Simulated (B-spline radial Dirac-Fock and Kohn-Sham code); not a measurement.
Model: Dirac-Fock energy differences between relaxed states, corrected for Breit and QED terms. Program: a radial finite-basis atomic code. Free atoms and ions in their tabulated ground configurations, energies from the vacuum level.

Q: Order these levels by binding energy, lowest first.
A. Os⁺ 2p3/2
B. Br⁺ 1s
C. Ir⁶⁺ 2p1/2
D. Ac 2p1/2
E. Bh⁶⁺ 3s
F. Fr⁷⁺ 2s

A: E (9089.3 eV), A (10891.8 eV), C (12923.7 eV), B (13494.5 eV), F (18734.7 eV), D (19089.3 eV).

Values without a named source are computed, but for edge energies of neutral atoms, which are taken from tables.
